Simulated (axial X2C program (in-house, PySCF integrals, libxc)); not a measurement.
## NaHs⁺: from the spin-free to the two-component result

All values were computed with an axial X2C code built on PySCF integrals. Spin-free means the one-electron spin-free X2C Hamiltonian; two-component (2c) means X2C with spin–orbit coupling and atomic mean-field two-electron Coulomb and Gaunt terms, so the difference of the two also holds small scalar two-electron terms. Basis: Hs dyall-v2z [12s14p11d8f], Na dyall-v2z [8s7p2d] (cores contracted in-house); Gaussian nuclei, density fitting, unrestricted open shells. Masses: Hs 270 u (mass number), Na 22.990 u.

Spin-free state: M_S = 2, Λ = 0 (beyond evenly filled blocks: π+α, π-α, δ+α, δ-α); fragments Hs + Na+.

| level | Re (Å) | ωe (cm⁻¹) | De (eV) | μ (D) |
| --- | --- | --- | --- | --- |
| PBE0 | 3.114 | 140.4 | 0.700 | 10.15 |
| B97-3 | 3.141 | 135.4 | 0.619 | 10.40 |
| BLYP | 3.150 | 133.7 | 0.722 | 10.15 |

Dipoles are positive if Na is the positive end and refer to the centre of mass.

Two-component determinant lowest at the distance of the search:

Ω = 3 (⟨Sz⟩ = 1.50, ⟨Lz⟩ = 1.50 at PBE0); fragments Hs + Na+.

```
level  Re (Å)  ωe (cm⁻¹)  De (eV)  μ (D)
 PBE0   3.104      132.1    0.372  10.26
B97-3   3.145      123.0    0.284  10.56
 BLYP   3.162      121.7    0.419  10.49
```

(1) From the two tables, how do the constants change at the PBE0 level (2c against spin-free)?

One determinant describes the state; a PBE0 search over occupations chose it and may have missed a lower one. De is counted from the lowest determinant-based energies of the atoms at the same level, without counterpoise correction. Density functionals use the spin component along the axis (collinear). PBE0 can misorder states that lie within some tenths of an eV, so this need not be the ground state of the molecule. The nearest other spin-free determinant of the search, M_S = 2, Λ = 1, lies 0.18 eV up at the distance of the search. The functionals have no current-density term, which raises determinants with orbital currents, atoms included. With several unpaired electrons one determinant need not be a pure state. Open-shell Ω = 0 determinants with evenly filled partner blocks cannot be reached by this program, so the Ω shown need not be the lowest component.

Answers

(1) At the PBE0 level Re falls by 0.010 Å and ωe goes down by 8.3 cm⁻¹; De changes by -0.328 eV. The two determinants differ in configuration, so these shifts compare two states and are not the spin–orbit effect on one state.

Cost: 6 timed runs behind this (inputs of 2 atoms) took 5.3 to 23 s of wall time each (median 12 s), on one thread of Arm Neoverse N1. The hosts were shared with other jobs.
